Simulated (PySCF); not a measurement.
C5H5Cl. Atoms are numbered in the order given.

```xyz
11

Cl    -0.0011    -2.0193     0.0000
C     -0.0423    -0.3002     0.0000
C     -1.1420     0.4818     0.0000
C     -0.6864     1.9051     0.0000
C      0.8072     1.8120     0.0000
C      1.1733     0.5147     0.0000
H     -2.1781     0.1475     0.0000
H     -1.0600     2.4599     0.8813
H     -1.0600     2.4599    -0.8813
H      1.4741     2.6749     0.0000
H      2.1834     0.1050     0.0000
```

Geometry: PBE0-D3(BJ)/def2-SVP. One conformer was computed; it need not be the lowest.

All values below come from ωB97X/def2-TZVP in PySCF.

ESP charges are fitted to the potential on shells at 1.4 to 2.0 van der Waals radii. Atomic charges (e):

| atom | Löwdin | meta-Löwdin | IAO | ESP fit |
|---|---|---|---|---|
| Cl1 | 0.40 | [?] | -0.03 | -0.10 |
| C2 | -0.47 | [?] | -0.02 | 0.09 |
| C3 | -0.15 | [?] | -0.18 | -0.21 |
| C4 | -0.23 | -0.20 | -0.26 | -0.03 |
| C5 | -0.14 | [?] | -0.14 | -0.18 |
| C6 | -0.15 | [?] | -0.17 | -0.19 |
| H7 | 0.14 | 0.13 | 0.16 | 0.14 |
| H8 | 0.16 | 0.14 | 0.17 | 0.10 |
| H9 | 0.16 | 0.14 | 0.17 | 0.10 |
| H10 | 0.14 | 0.12 | 0.15 | 0.14 |
| H11 | 0.14 | 0.13 | 0.16 | 0.17 |

**Question.** What belongs in the gaps? (Estimate from the structure and the level; the computed values follow.)

**Answer.** 
- Cl1, meta-Löwdin: -0.05
- C2, meta-Löwdin: 0.00
- C3, meta-Löwdin: -0.15
- C5, meta-Löwdin: -0.12
- C6, meta-Löwdin: -0.14

**Question.** Give the Mayer and Wiberg (Löwdin basis) orders of the bonds. (The exact figures need the calculation; the answer reports its results.)

**Answer.** 
```csv
bond,Mayer,Wiberg
Cl1–C2,1.11,1.70
C2–C3,1.77,1.86
C3–C4,1.04,1.21
C4–C5,1.05,1.21
C2–C6,1.07,1.24
C5–C6,1.83,1.92
C3–H7,0.96,0.85
C4–H8,0.93,0.82
C4–H9,0.93,0.82
C5–H10,0.96,0.85
C6–H11,0.95,0.85
```
